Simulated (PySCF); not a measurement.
Correlation energy of Rn (radon, neutral)

[Rn], closed-shell 1S. Computed with PySCF 2.14 in def2-TZVP with the def2 core potential (60 electrons), with scalar relativity through the core potential. Frozen: 5s2 5p6 5d10; 8 electrons correlated.

MP2 pair energies summed by pair of shells (mhartree):

```
 pair  energy  share (%)
6p-6p  -93.63       72.9
6s-6p  -29.76       23.2
6s-6s   -5.07        3.9
```

Total MP2 correlation energy: -128.46 mhartree.

Same-spin part -31.80 and opposite-spin part -96.67 mhartree; SCS-MP2 scales them by 1/3 and 6/5 to -126.60 mhartree.

```tsv
level	correlation energy (mhartree)
CCSD	-142.17
(T)	-4.18
CCSD(T)	-146.35
```

Diagnostics: T1 = 0.0037, D1 = 0.0082, largest double amplitude 0.044.

Q: Is a single reference adequate?

A: Yes, within this model without spin-orbit coupling: T1 lies below 0.03 and no double amplitude reaches 0.07.

Run times: of two timed runs behind this, the shorter took 0.02 s of wall time and the longer 0.19 s, on one thread of AMD EPYC 9R45. The hosts were shared with other jobs, which can slow a run. Work shared with other runs, such as the integrals, isn't counted.
